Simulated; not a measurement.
# Reading a saddle point

A first-order saddle point of CH8AlNO, closed shell, PBE0-D4/def2-TZVP, with one imaginary mode of 1140i cm⁻¹:

```
atom    x (Å)    y (Å)    z (Å)
 Al1  -0.0773   0.0277  -0.2800
  H2   1.2050   0.1480  -1.5105
  C3   0.4990  -1.0014   1.2708
  N4  -1.7074  -0.1496  -0.9523
  H5   1.1480   1.1364  -1.0445
  O6   0.5112   1.8142  -0.2957
  H7   1.5771  -0.9250   1.4409
  H8  -0.0018  -0.6599   2.1831
  H9   0.2663  -2.0649   1.1601
 H10  -2.3390  -0.8922  -0.7025
 H11  -2.0920   0.3888  -1.7105
 H12   1.0108   2.1780   0.4411
```

Basis: def2-TZVPP and def2-QZVPP; cores frozen in the correlated methods. Extrapolation: Hartree–Fock as exp(−7.88 √X), correlation as X^−2.97.

(1) Which contacts change along the imaginary mode, and what lies on either side? (A judgement: the text doesn't fix the answer.)

(2) Which side is lower, and how far does the saddle lie above each? (Judge from chemistry; the value comes from the calculation.)

No T1 diagnostic of these runs exceeds 0.012.

Answers

(1) Computed: The step is CH₆AlN ([CH3][AlH][NH2]) + H₂O → CH₆AlNO ([CH3][Al]([NH2])[OH]) + H₂, with the molecules in contact on both sides. Shortening one way: Al1–O6, H2–H5; lengthening the same way: Al1–H2, H5–O6.
```tsv
pair	one side (Å)	saddle (Å)	other side (Å)
Al1–O6	2.06	1.88	1.70
H2–H5	2.49	1.09	0.75
Al1–H2	1.61	1.78	2.88
H5–O6	0.96	1.19	2.84
```

(2) By the calculation: The side with Al1–O6, H2–H5 short is lower by 0.623 eV; the saddle lies 1.250 eV above it and 0.627 eV above the other (CCSD(T) at an estimated basis limit (MP2 extrapolated from triple and quadruple zeta, plus CCSD(T) − MP2 in triple zeta); electronic energies).

The step is the kind of ligand exchange by which a precursor binds to a hydroxyl group, or is hydrolysed, in atomic layer deposition of oxides.

Labels in which every atom is bracketed show which atoms are joined, not bond orders.

For scale, one of the runs: CCSD(T)/def2-TZVPP, 247 basis functions, launched by `dft run in.yaml --threads 4 --pin off --events-out ev --progress --plain --max-ram 9574MiB`. Hardware: 4 CPU threads of an Arm Neoverse N1, shared host. Wall time 2.7 min; peak host memory 5.1 GiB.
